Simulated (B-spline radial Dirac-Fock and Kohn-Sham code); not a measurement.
5p1/2 photoionisation of Th³⁺ near threshold

System: thorium as Th³⁺ in the configuration 1s2 2s2 2p6 3s2 3p6 3d10 4s2 4p6 4d10 4f14 5s2 5p6 5d10 5f1 6s2 6p6. The computed 5p1/2 threshold is 262.9 eV; without correlation, outer thresholds are uncertain by 1 to 2 eV. With an open shell the threshold is an average over the terms of the final ion.

These are calculated numbers from a B-spline atomic structure program; the model is Dirac-Hartree-Slater photoionisation with all multipoles and Dirac-Fock thresholds. Interchannel coupling and autoionising resonances are not included, so magnitudes near threshold are approximate.

```csv
kinetic energy (eV),σ (Mb),β
1.5,0.129,1.53
2.3,0.128,1.51
3.7,0.125,1.48
5.7,0.122,1.44
9.0,0.117,1.37
14.0,0.110,1.27
21.9,0.0997,1.13
34.2,0.0864,0.92
53.5,0.0708,0.64
83.7,0.0549,0.31
130.9,0.0410,0.02
204.6,0.0302,-0.05
319.9,0.0231,0.22
```

The cross section shows no minimum in this range. It is largest at the lowest energy, 0.129 Mb. β ranges from -0.06 (at 163.6 eV) to 1.53.
